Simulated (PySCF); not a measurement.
A single-point calculation

[Au(NC)4]− (singlet). PySCF 2.14.0, RKS PBE0, Au def2-SVP with ECP60, N def2-SVP, C def2-SVP; non-relativistic Hamiltonian with scalar-relativistic core potentials where named; density fitting; no spin-orbit coupling. Purpose: singlet excitations, Tamm-Dancoff PBE0.

```python
mol = gto.M(atom='''
Au     0.00000     0.00000    -0.00000
N      1.99401    -0.00000    -0.00000
C      3.18333    -0.00000    -0.00000
N      0.00000     1.99401     0.00000
C      0.00000     3.18333     0.00000
N     -1.99401     0.00000     0.00000
C     -3.18333     0.00000     0.00000
N     -0.00000    -1.99401    -0.00000
C     -0.00000    -3.18333    -0.00000''',
    basis={'Au': 'def2-SVP', 'N': 'def2-SVP', 'C': 'def2-SVP'},
    ecp={'Au': 'def2-SVP'},
    charge=-1, spin=0)
mf = dft.RKS(mol, xc='PBE0')
mf.grids.atom_grid = (50, 194)
mf = mf.density_fit()  # fitting sets: Au def2-universal-JKFIT, N def2-universal-JKFIT, C def2-universal-JKFIT
mf.conv_tol = 1e-08; mf.max_cycle = 55
mf.kernel(dm0)  # dm0: converged density of the relaxed state
td = mf.TDA(); td.nstates = 8; td.kernel()
```

Run from Python with OMP_NUM_THREADS=4; the lines above give its settings. Where DIIS fails, smearing, a level shift and second-order steps follow.
It took 51 s on 4 threads of Intel(R) Xeon(R) Processor @ 2.70GHz, on a shared host, from an already converged density.

(1) Where do the frontier levels lie, over both spins?

(2) What are the Mulliken charges and spins?

(3) Which singlet excitations follow (Tamm-Dancoff, 8 states)?

The geometry was relaxed with BP86 (Au def2-SVP with ECP60, N def2-SVP, C def2-SVP).

## Answers

(1) HOMO -5.08 eV, LUMO 0.03 eV. 

(2) 
```
atom  charge (e)  spin (e)
 Au1       0.659     0.000
  N2      -0.192     0.000
  C3      -0.222     0.000
  N4      -0.192     0.000
  C5      -0.222     0.000
  N6      -0.192     0.000
  C7      -0.222     0.000
  N8      -0.192     0.000
  C9      -0.222     0.000
```

(3) 
```json
{"state": "1", "eV": "4.20", "oscillator strength": "0.0000"}
{"state": "2", "eV": "4.34", "oscillator strength": "0.0000"}
{"state": "3", "eV": "4.34", "oscillator strength": "0.0000"}
{"state": "4", "eV": "4.43", "oscillator strength": "0.2696"}
{"state": "5", "eV": "4.43", "oscillator strength": "0.2696"}
{"state": "6", "eV": "4.51", "oscillator strength": "0.0000"}
{"state": "7", "eV": "4.68", "oscillator strength": "0.0000"}
{"state": "8", "eV": "4.95", "oscillator strength": "0.0000"}
```
For an anion in a basis without diffuse functions, states above the detachment energy aren't bound: they are resonances at best, or continuum confined by the basis.
Functionals without range separation put charge-transfer states too low; the basis has no diffuse functions.
